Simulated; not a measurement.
closo-1,5-C2B3 (C2H5B3), relaxed as a singlet with RKS PBE0-D4/def2-SVP, starting from the GFN2-xTB geometry. Force threshold 0.02 eV/Å.

Start:

```
atom   x (Å)   y (Å)   z (Å)
  B1  -0.087  -0.731   0.789
  B2   0.921   0.087  -0.555
  C3   0.375   0.753   0.739
  C4  -0.375  -0.753  -0.739
  B5  -0.834   0.644  -0.234
  H6  -0.181  -1.517   1.638
  H7   1.912   0.180  -1.153
  H8   0.734   1.476   1.448
  H9  -0.734  -1.476  -1.448
 H10  -1.731   1.337  -0.485
```

Question: Estimate the energy that the relaxation releases and the steps that it takes.

Answer: 1.6 kcal/mol, in 4 steps; 15 s on 2 threads of Arm Neoverse N1 on a shared host. No frequencies were taken in this run, so the end may be a saddle point.

Question: Does the start keep its bonding and symmetry?

Answer: By distances, no bond broke or formed. The bond that changes most is B1–H6, from 1.16 to 1.20 Å (atoms count from 1). Point group D3h at the start, D3h at the end, both within 0.05 Å.

Question: Predict the relaxed structure.

Answer: 
Cartesian coordinates in Å:
```
B -0.086 -0.721 0.779
B 0.909 0.086 -0.548
C 0.378 0.761 0.747
C -0.378 -0.761 -0.747
B -0.823 0.635 -0.231
H -0.183 -1.532 1.654
H 1.931 0.182 -1.164
H 0.741 1.491 1.462
H -0.741 -1.491 -1.462
H -1.748 1.350 -0.490
```
Bond lengths: 6 × B–C 1.55 Å; 3 × B–B 1.84 Å; 3 × B–H 1.20 Å; 2 × C–H 1.08 Å.
